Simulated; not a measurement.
The nuclear charge of the dubnium ion Db2+ is varied continuously with 103 electrons held in [Rn] 5f14 6d2 7s1. Method: scalar-relativistic Kohn-Sham, SCAN, spin-polarised, spherical densities, finite nucleus; open shells are filled with parallel spins first (spin-orbit coupling, left out, can overturn this in heavy ions); meta-GGA in the generalised Kohn-Sham scheme; Fermi nuclear charge, rms radius 5.96 fm (estimated from 0.836 A^(1/3) + 0.57 fm); computed with a radial shooting solver on a logarithmic mesh with Libxc functionals. By the Hellmann-Feynman theorem dE/dZ = E(electron-nucleus)/Z, the electronic potential at the nucleus (averaged over a nucleus of fixed radius). The scalar-relativistic energy here is not variational (the density holds large components alone), so the two differ by a part that grows with Z.

Z = 104: E (hartree) -38466.2246; E(electron-nucleus)/Z (hartree) -961.477; HOMO 6d; e(HOMO) (eV) -9.580; <r> HOMO (bohr) 2.459
Z = 104.1: E (hartree) -38564.1096; E(electron-nucleus)/Z (hartree) -963.218; HOMO 6d; e(HOMO) (eV) -10.521; <r> HOMO (bohr) 2.418
Z = 104.2: E (hartree) -38662.1756; E(electron-nucleus)/Z (hartree) -964.962; HOMO 6d; e(HOMO) (eV) -11.483; <r> HOMO (bohr) 2.380
Z = 104.3: E (hartree) -38760.4232; E(electron-nucleus)/Z (hartree) -966.709; HOMO 6d; e(HOMO) (eV) -12.466; <r> HOMO (bohr) 2.344
Z = 104.4: E (hartree) -38858.8525; E(electron-nucleus)/Z (hartree) -968.458; HOMO 6d; e(HOMO) (eV) -13.468; <r> HOMO (bohr) 2.310
Z = 104.5: E (hartree) -38957.4639; E(electron-nucleus)/Z (hartree) -970.210; HOMO 6d; e(HOMO) (eV) -14.490; <r> HOMO (bohr) 2.279
Z = 104.6: E (hartree) -39056.2577; E(electron-nucleus)/Z (hartree) -971.965; HOMO 6d; e(HOMO) (eV) -15.531; <r> HOMO (bohr) 2.249
Z = 104.7: E (hartree) -39155.2341; E(electron-nucleus)/Z (hartree) -973.723; HOMO 6d; e(HOMO) (eV) -16.590; <r> HOMO (bohr) 2.220
Z = 104.8: E (hartree) -39254.3935; E(electron-nucleus)/Z (hartree) -975.483; HOMO 6d; e(HOMO) (eV) -17.666; <r> HOMO (bohr) 2.193
Z = 104.9: E (hartree) -39353.7363; E(electron-nucleus)/Z (hartree) -977.247; HOMO 6d; e(HOMO) (eV) -18.760; <r> HOMO (bohr) 2.167
Z = 105: E (hartree) -39453.2627; E(electron-nucleus)/Z (hartree) -979.013; HOMO 6d; e(HOMO) (eV) -19.871; <r> HOMO (bohr) 2.143
Z = 105.1: E (hartree) -39552.9730; E(electron-nucleus)/Z (hartree) -980.783; HOMO 6d; e(HOMO) (eV) -20.999; <r> HOMO (bohr) 2.119
Z = 105.2: E (hartree) -39652.8677; E(electron-nucleus)/Z (hartree) -982.555; HOMO 6d; e(HOMO) (eV) -22.142; <r> HOMO (bohr) 2.096
Z = 105.3: E (hartree) -39752.9469; E(electron-nucleus)/Z (hartree) -984.331; HOMO 6d; e(HOMO) (eV) -23.302; <r> HOMO (bohr) 2.075
Z = 105.4: E (hartree) -39853.2111; E(electron-nucleus)/Z (hartree) -986.110; HOMO 6d; e(HOMO) (eV) -24.478; <r> HOMO (bohr) 2.054
Z = 105.5: E (hartree) -39953.6605; E(electron-nucleus)/Z (hartree) -987.891; HOMO 6d; e(HOMO) (eV) -25.668; <r> HOMO (bohr) 2.034
Z = 105.6: E (hartree) -40054.2956; E(electron-nucleus)/Z (hartree) -989.676; HOMO 6d; e(HOMO) (eV) -26.874; <r> HOMO (bohr) 2.014
Z = 105.7: E (hartree) -40155.1166; E(electron-nucleus)/Z (hartree) -991.464; HOMO 6d; e(HOMO) (eV) -28.095; <r> HOMO (bohr) 1.995
Z = 105.8: E (hartree) -40256.1239; E(electron-nucleus)/Z (hartree) -993.255; HOMO 6d; e(HOMO) (eV) -29.331; <r> HOMO (bohr) 1.977
Z = 105.9: E (hartree) -40357.3179; E(electron-nucleus)/Z (hartree) -995.050; HOMO 6d; e(HOMO) (eV) -30.581; <r> HOMO (bohr) 1.960
Z = 106: E (hartree) -40458.6989; E(electron-nucleus)/Z (hartree) -996.848; HOMO 6d; e(HOMO) (eV) -31.846; <r> HOMO (bohr) 1.942

The central difference of E at Z = 105 is -996.184 hartree, to compare with the third column; the second derivative is -18.4 hartree.

Timing: 21 timed runs behind this needed 0.47 to 0.69 s of wall time each (median 0.49 s), on one thread (processor not recorded).
